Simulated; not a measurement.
Reaction (redistribution): `[SiH3][Se]BCl` + `[CH3][Ge]([OH])([OH])[GeH3]` → `C[Se]BCl` + `[OH][Ge]([OH])([SiH3])[GeH3]`

Gas-phase electronic energies from the program, PBE0-D4/def2-TZVP geometries. CBS: MP2 limit from def2 TZ/QZ plus the TZ coupled-cluster correction, frozen cores. For Ge, Se outer-core shells are correlated without core-valence functions, which leaves a few kJ/mol of doubt a bond. Scalar relativity is left out up to krypton. One conformer a species, not always the lowest.

| species | MP2/def2-QZVPP energy (Eh) |
| --- | --- |
| `[SiH3][Se]BCl` | -3176.49947 |
| `[CH3][Ge]([OH])([OH])[GeH3]` | -4344.99814 |
| `C[Se]BCl` | -2925.46341 |
| `[OH][Ge]([OH])([SiH3])[GeH3]` | -4595.99734 |

Work out ΔE.

ΔE = (-2925.46341) + (-4595.99734) − (-3176.49947) − (-4344.99814) = 0.03686 Eh = +1.00 eV. CCSD(T)/CBS gives +0.93 eV.

Largest T1 diagnostic among the species: 0.013.

From PBE to PBE0 (25 % exact exchange), in def2-TZVPP and without D4, ΔE moves by +0.08 eV.

Wall-clock time of a run on species here: PBE0-D4/def2-TZVP vibrational analysis, 91 s. It ran on 4 threads of Arm Neoverse V1. Shared host; development build.
